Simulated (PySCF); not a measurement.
PySCF job for B(Cl)(OH)2(NH3) (BClH5NO2), SMILES N.B(O)(Cl)O (of its parts, which are bonded in the computed structure), neutral, multiplicity 1, M06-2X/def2-TZVP. Geometry: B3LYP-D3(BJ)/def2-SVP. The structure was generated by enumeration; whether it is a known compound was not checked. One conformer was computed; it need not be the lowest.

```python
import numpy as np
from pyscf import gto, scf, dft, lo
from pyscf.data import radii
from pyscf.prop.polarizability import rks as pol

mol = gto.M(
    atom='''
    B    -0.14651460   -0.40108532    0.04767151
    Cl   -0.04868022    1.51591513    0.22371145
    O     0.10239165   -1.03519091    1.28115159
    H     0.31459226   -0.38945465    1.96339386
    O    -1.22097677   -0.88229630   -0.71750337
    H    -1.98958311   -1.02410966   -0.15368422
    N     1.13983523   -0.68304842   -0.97058456
    H     1.28916777   -1.69249454   -1.05256482
    H     1.98836989   -0.23659429   -0.61849305
    H     0.92742404   -0.30124063   -1.89519788
    ''',
    basis='def2-TZVP',
    charge=0,
    spin=0,
    max_memory=1600,
    verbose=4,
)
mf = dft.RKS(mol, xc='m06-2x').density_fit(auxbasis='def2-universal-jkfit')
mf.grids.level = 4
mf.conv_tol = 1e-10
mf.max_cycle = 100
mf.kernel()
mf.analyze()

# [left out here: the lines that compute and print the populations, bond orders and multipoles]
```

Program output:

```
PySCF version 2.14.0

[INPUT] verbose = 4
[INPUT] num. atoms = 10
[INPUT] num. electrons = 50
[INPUT] charge = 0
[INPUT] spin (= nelec alpha-beta = 2S) = 0
[INPUT] symmetry False subgroup None
[INPUT] Mole.unit = angstrom
[INPUT] Symbol           X                Y                Z      unit          X                Y                Z       unit  Magmom
[INPUT]  1 B     -0.146514600000  -0.401085320000   0.047671510000 AA   -0.276872467250  -0.757941407384   0.090086097844 Bohr   0.0
[INPUT]  2 Cl    -0.048680220000   1.515915130000   0.223711450000 AA   -0.091992283484   2.864664423784   0.422753371429 Bohr   0.0
[INPUT]  3 O      0.102391650000  -1.035190910000   1.281151590000 AA    0.193492175942  -1.956227306539   2.421025629151 Bohr   0.0
[INPUT]  4 H      0.314592260000  -0.389454650000   1.963393860000 AA    0.594493212308  -0.735962626438   3.710276670053 Bohr   0.0
[INPUT]  5 O     -1.220976770000  -0.882296300000  -0.717503370000 AA   -2.307311699756  -1.667298367717  -1.355884862752 Bohr   0.0
[INPUT]  6 H     -1.989583110000  -1.024109660000  -0.153684220000 AA   -3.759767179960  -1.935286778921  -0.290421085467 Bohr   0.0
[INPUT]  7 N      1.139835230000  -0.683048420000  -0.970584560000 AA    2.153976411831  -1.290774443617  -1.834138999131 Bohr   0.0
[INPUT]  8 H      1.289167770000  -1.692494540000  -1.052564820000 AA    2.436174013916  -3.198351147922  -1.989059238152 Bohr   0.0
[INPUT]  9 H      1.988369890000  -0.236594290000  -0.618493050000 AA    3.757474526432  -0.447098410736  -1.168782474447 Bohr   0.0
[INPUT] 10 H      0.927424040000  -0.301240630000  -1.895197880000 AA    1.752577436938  -0.569262288291  -3.581404945056 Bohr   0.0

nuclear repulsion = 234.228921271154
number of shells = 77
number of NR pGTOs = 287
number of NR cGTOs = 191
basis = def2-TZVP
ecp = {}


[settings echo left out]
init E= -693.899847966528
  HOMO = -0.3857544836143  LUMO = 0.0030152022728216  gap/eV = 10.57896
[...]
MO #133 energy= 2.92208140288145   occ= 0
MO #134 energy= 2.97312456328264   occ= 0
MO #135 energy= 3.01583621668913   occ= 0
MO #136 energy= 3.06465325803951   occ= 0
MO #137 energy= 3.11630015541651   occ= 0
MO #138 energy= 3.17580414535944   occ= 0
MO #139 energy= 3.2358775466025    occ= 0
MO #140 energy= 3.29597953666725   occ= 0
MO #141 energy= 3.38988983284559   occ= 0
MO #142 energy= 3.41865130122722   occ= 0
MO #143 energy= 3.51680763359808   occ= 0
MO #144 energy= 3.75106181729791   occ= 0
MO #145 energy= 3.80058096149822   occ= 0
MO #146 energy= 3.98669025013245   occ= 0
MO #147 energy= 4.07395254393697   occ= 0
MO #148 energy= 4.32109798425776   occ= 0
MO #149 energy= 4.34923204999617   occ= 0
MO #150 energy= 4.44137217348267   occ= 0
MO #151 energy= 4.4559694274931    occ= 0
MO #152 energy= 4.72423725668912   occ= 0
MO #153 energy= 4.73856714713614   occ= 0
MO #154 energy= 4.93721223551805   occ= 0
MO #155 energy= 4.94196206681017   occ= 0
MO #156 energy= 4.97580453064488   occ= 0
MO #157 energy= 5.24182987439152   occ= 0
MO #158 energy= 5.26815171769427   occ= 0
MO #159 energy= 5.27911767021889   occ= 0
MO #160 energy= 5.29604004219916   occ= 0
MO #161 energy= 5.35079925469225   occ= 0
MO #162 energy= 5.39060413811585   occ= 0
MO #163 energy= 5.45274396753808   occ= 0
MO #164 energy= 5.47591551812713   occ= 0
MO #165 energy= 5.54273594146259   occ= 0
MO #166 energy= 5.5927287901753    occ= 0
MO #167 energy= 5.63333958642165   occ= 0
MO #168 energy= 5.71624279950692   occ= 0
MO #169 energy= 5.77008763147188   occ= 0
MO #170 energy= 5.84255596987999   occ= 0
MO #171 energy= 5.91851693874698   occ= 0
MO #172 energy= 6.24067682828259   occ= 0
MO #173 energy= 6.320379538714     occ= 0
MO #174 energy= 6.4784756910851    occ= 0
MO #175 energy= 6.50155791539331   occ= 0
MO #176 energy= 6.66200451176294   occ= 0
MO #177 energy= 6.69329145227558   occ= 0
MO #178 energy= 6.76674095972115   occ= 0
MO #179 energy= 6.83286025579449   occ= 0
MO #180 energy= 6.83822271940265   occ= 0
MO #181 energy= 6.90957286753098   occ= 0
MO #182 energy= 7.0978322902868    occ= 0
MO #183 energy= 7.20965804053973   occ= 0
MO #184 energy= 10.9145867841982   occ= 0
MO #185 energy= 10.9168595704126   occ= 0
MO #186 energy= 11.4208706117171   occ= 0
MO #187 energy= 15.346724056072    occ= 0
MO #188 energy= 25.2209744188441   occ= 0
MO #189 energy= 31.8879909006156   occ= 0
MO #190 energy= 43.7164290169213   occ= 0
MO #191 energy= 43.766030507376    occ= 0
 ** Mulliken pop on meta-lowdin orthogonal AOs  **
 ** Mulliken pop  **
pop of  0 B 1s            1.99974
pop of  0 B 2s            0.66161
pop of  0 B 3s            0.00633
pop of  0 B 4s            0.00044
pop of  0 B 5s            0.00099
pop of  0 B 2px           0.60386
pop of  0 B 2py           0.62936
pop of  0 B 2pz           0.60693
pop of  0 B 3px           0.00905
pop of  0 B 3py           0.01325
pop of  0 B 3pz           0.01219
pop of  0 B 4px           0.00108
pop of  0 B 4py           0.00105
pop of  0 B 4pz           0.00148
pop of  0 B 3dxy          0.00429
pop of  0 B 3dyz          0.00383
pop of  0 B 3dz^2         0.00339
pop of  0 B 3dxz          0.00643
pop of  0 B 3dx2-y2       0.00499
pop of  0 B 4dxy          0.00019
pop of  0 B 4dyz          0.00045
pop of  0 B 4dz^2         0.00043
pop of  0 B 4dxz          0.00031
pop of  0 B 4dx2-y2       0.00037
pop of  0 B 4f-3          0.00048
pop of  0 B 4f-2          0.00025
pop of  0 B 4f-1          0.00035
pop of  0 B 4f+0          0.00035
pop of  0 B 4f+1          0.00054
pop of  0 B 4f+2          0.00045
pop of  0 B 4f+3          0.00036
pop of  1 Cl 1s           1.99999
pop of  1 Cl 2s           1.99975
pop of  1 Cl 3s           1.86646
pop of  1 Cl 4s           0.00246
pop of  1 Cl 5s           0.00024
pop of  1 Cl 2px          1.99998
pop of  1 Cl 2py          1.99997
pop of  1 Cl 2pz          1.99998
pop of  1 Cl 3px          1.95252
pop of  1 Cl 3py          1.56424
pop of  1 Cl 3pz          1.95006
pop of  1 Cl 4px          0.00222
pop of  1 Cl 4py          0.00133
pop of  1 Cl 4pz          0.00192
pop of  1 Cl 5px          0.00008
pop of  1 Cl 5py          0.00029
pop of  1 Cl 5pz          0.00007
pop of  1 Cl 6px          0.00014
pop of  1 Cl 6py          0.00006
pop of  1 Cl 6pz          0.00013
pop of  1 Cl 3dxy         0.00138
pop of  1 Cl 3dyz         0.00171
pop of  1 Cl 3dz^2        0.00184
pop of  1 Cl 3dxz         0.00028
pop of  1 Cl 3dx2-y2      0.00563
pop of  1 Cl 4dxy         0.00023
pop of  1 Cl 4dyz         0.00022
pop of  1 Cl 4dz^2        0.00005
pop of  1 Cl 4dxz         0.00009
pop of  1 Cl 4dx2-y2      0.00008
pop of  1 Cl 4f-3         0.00031
pop of  1 Cl 4f-2         0.00004
pop of  1 Cl 4f-1         0.00018
pop of  1 Cl 4f+0         0.00006
pop of  1 Cl 4f+1         0.00001
pop of  1 Cl 4f+2         0.00010
pop of  1 Cl 4f+3         0.00012
pop of  2 O 1s            1.99998
pop of  2 O 2s            1.58645
pop of  2 O 3s            0.00366
pop of  2 O 4s            0.00106
pop of  2 O 5s            0.00005
pop of  2 O 2px           1.84664
pop of  2 O 2py           1.70807
pop of  2 O 2pz           1.44638
pop of  2 O 3px           0.00670
pop of  2 O 3py           0.00357
pop of  2 O 3pz           0.00437
pop of  2 O 4px           0.00036
pop of  2 O 4py           0.00076
pop of  2 O 4pz           0.00034
pop of  2 O 3dxy          0.00212
pop of  2 O 3dyz          0.00370
pop of  2 O 3dz^2         0.00106
pop of  2 O 3dxz          0.00052
pop of  2 O 3dx2-y2       0.00297
pop of  2 O 4dxy          0.00012
pop of  2 O 4dyz          0.00013
pop of  2 O 4dz^2         0.00015
pop of  2 O 4dxz          0.00009
pop of  2 O 4dx2-y2       0.00024
pop of  2 O 4f-3          0.00006
pop of  2 O 4f-2          0.00014
pop of  2 O 4f-1          0.00046
pop of  2 O 4f+0          0.00020
pop of  2 O 4f+1          0.00016
pop of  2 O 4f+2          0.00011
pop of  2 O 4f+3          0.00005
pop of  3 H 1s            0.63269
pop of  3 H 2s            0.00772
pop of  3 H 3s            0.00559
pop of  3 H 2px           0.00192
pop of  3 H 2py           0.00108
pop of  3 H 2pz           0.00086
pop of  4 O 1s            1.99998
pop of  4 O 2s            1.58525
pop of  4 O 3s            0.00409
pop of  4 O 4s            0.00110
pop of  4 O 5s            0.00005
pop of  4 O 2px           1.43810
pop of  4 O 2py           1.82740
pop of  4 O 2pz           1.73242
pop of  4 O 3px           0.00399
pop of  4 O 3py           0.00644
pop of  4 O 3pz           0.00388
pop of  4 O 4px           0.00034
pop of  4 O 4py           0.00041
pop of  4 O 4pz           0.00084
pop of  4 O 3dxy          0.00070
pop of  4 O 3dyz          0.00209
pop of  4 O 3dz^2         0.00205
pop of  4 O 3dxz          0.00375
pop of  4 O 3dx2-y2       0.00135
pop of  4 O 4dxy          0.00011
pop of  4 O 4dyz          0.00013
pop of  4 O 4dz^2         0.00015
pop of  4 O 4dxz          0.00011
pop of  4 O 4dx2-y2       0.00017
pop of  4 O 4f-3          0.00022
pop of  4 O 4f-2          0.00020
pop of  4 O 4f-1          0.00002
pop of  4 O 4f+0          0.00011
pop of  4 O 4f+1          0.00002
pop of  4 O 4f+2          0.00044
pop of  4 O 4f+3          0.00022
pop of  5 H 1s            0.63278
pop of  5 H 2s            0.00765
pop of  5 H 3s            0.00553
pop of  5 H 2px           0.00079
pop of  5 H 2py           0.00172
pop of  5 H 2pz           0.00108
pop of  6 N 1s            1.99997
pop of  6 N 2s            1.29783
pop of  6 N 3s            0.00118
pop of  6 N 4s            0.00206
pop of  6 N 5s            0.00009
pop of  6 N 2px           1.38919
pop of  6 N 2py           1.28482
pop of  6 N 2pz           1.35795
pop of  6 N 3px           0.00230
pop of  6 N 3py           0.00207
pop of  6 N 3pz           0.00202
pop of  6 N 4px           0.00091
pop of  6 N 4py           0.00102
pop of  6 N 4pz           0.00100
pop of  6 N 3dxy          0.00097
pop of  6 N 3dyz          0.00075
pop of  6 N 3dz^2         0.00198
pop of  6 N 3dxz          0.00043
pop of  6 N 3dx2-y2       0.00159
pop of  6 N 4dxy          0.00008
pop of  6 N 4dyz          0.00006
pop of  6 N 4dz^2         0.00019
pop of  6 N 4dxz          0.00006
pop of  6 N 4dx2-y2       0.00012
pop of  6 N 4f-3          0.00052
pop of  6 N 4f-2          0.00011
pop of  6 N 4f-1          0.00039
pop of  6 N 4f+0          0.00025
pop of  6 N 4f+1          0.00020
pop of  6 N 4f+2          0.00023
pop of  6 N 4f+3          0.00005
pop of  7 H 1s            0.71886
pop of  7 H 2s            0.00620
pop of  7 H 3s            0.00433
pop of  7 H 2px           0.00026
pop of  7 H 2py           0.00081
pop of  7 H 2pz           0.00021
pop of  8 H 1s            0.71779
pop of  8 H 2s            0.00634
pop of  8 H 3s            0.00437
pop of  8 H 2px           0.00057
pop of  8 H 2py           0.00031
pop of  8 H 2pz           0.00039
pop of  9 H 1s            0.71198
pop of  9 H 2s            0.00620
pop of  9 H 3s            0.00442
pop of  9 H 2px           0.00044
pop of  9 H 2py           0.00024
pop of  9 H 2pz           0.00065
 [note: PySCF takes these on meta-Lowdin orbitals]
 ** Mulliken atomic charges  **
charge of    0B =      0.42516
charge of    1Cl =     -0.35422
charge of    2O =     -0.62068
charge of    3H =      0.35015
charge of    4O =     -0.61613
charge of    5H =      0.35046
charge of    6N =     -0.35038
charge of    7H =      0.26933
charge of    8H =      0.27022
charge of    9H =      0.27608
Dipole moment(X, Y, Z, Debye):  3.24889, -2.06239, -1.73062
Mulliken charges [ 0.2608 -0.3341 -0.5181  0.3364 -0.5217  0.3393 -0.4753  0.3021  0.3002
  0.3105] spin [0. 0. 0. 0. 0. 0. 0. 0. 0. 0.]
lowdin charges [-1.5418  0.2463  0.0849  0.1968  0.0939  0.2064  0.1099  0.2024  0.1966
  0.2046] spin [0. 0. 0. 0. 0. 0. 0. 0. 0. 0.]
meta_lowdin charges [ 0.4252 -0.3542 -0.6207  0.3501 -0.6161  0.3505 -0.3504  0.2693  0.2702
  0.2761] spin [0. 0. 0. 0. 0. 0. 0. 0. 0. 0.]
IAO charges [ 0.4843 -0.3501 -0.6593  0.3685 -0.6534  0.3691 -0.4804  0.3046  0.3055
  0.3114] spin [0. 0. 0. 0. 0. 0. 0. 0. 0. 0.]
bond order B1-Cl2: Mayer 1.032, Wiberg (Lowdin) 1.681
bond order B1-O3: Mayer 1.221, Wiberg (Lowdin) 1.857
bond order B1-H4: Mayer 0.024, Wiberg (Lowdin) 0.144
bond order O3-H4: Mayer 0.867, Wiberg (Lowdin) 0.963
bond order B1-O5: Mayer 1.212, Wiberg (Lowdin) 1.867
bond order B1-H6: Mayer 0.023, Wiberg (Lowdin) 0.143
bond order O5-H6: Mayer 0.877, Wiberg (Lowdin) 0.958
bond order B1-N7: Mayer 0.631, Wiberg (Lowdin) 1.024
bond order N7-H8: Mayer 0.893, Wiberg (Lowdin) 0.900
bond order N7-H9: Mayer 0.901, Wiberg (Lowdin) 0.906
bond order N7-H10: Mayer 0.895, Wiberg (Lowdin) 0.900
dipole / D [ 3.2489 -2.0624 -1.7306] traceless quadrupole (Buckingham) / D A [[  8.0258  -2.4021  -7.8233]
 [ -2.4021 -10.4765   4.0909]
 [ -7.8233   4.0909   2.4506]]
ESP charges [ 0.7146 -0.4166 -0.7217  0.3922 -0.7087  0.409  -0.8528  0.4188  0.3636
  0.4016]
Isotropic polarizability 44.5892480663
Polarizability anisotropy 7.05796440843
 [note: both in bohr^3; this anisotropy is formed from the diagonal elements only, so it depends on the axes; with the off-diagonal elements (xy 0.31, xz -0.81, yz 1.74) the rotation-invariant anisotropy is larger]
```

The run converged.
